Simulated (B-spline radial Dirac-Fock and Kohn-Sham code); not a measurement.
The computed values come from a radial finite-basis atomic code: Dirac-Fock (average of configuration) total-energy differences with a finite nucleus, the Breit interaction including its frequency dependence, and self-energy and vacuum-polarisation corrections. Free neutral atoms.

Question: Order these X-ray lines by photon energy, lowest first.
A. Bi Lβ5
B. W Lγ2
C. In Kα1
D. Ru Kα2
E. In Kα2
F. Cm Lγ1

Answer: B (11608.8 eV), A (13395.2 eV), D (19148.8 eV), F (22727.7 eV), E (24000.0 eV), C (24208.0 eV).
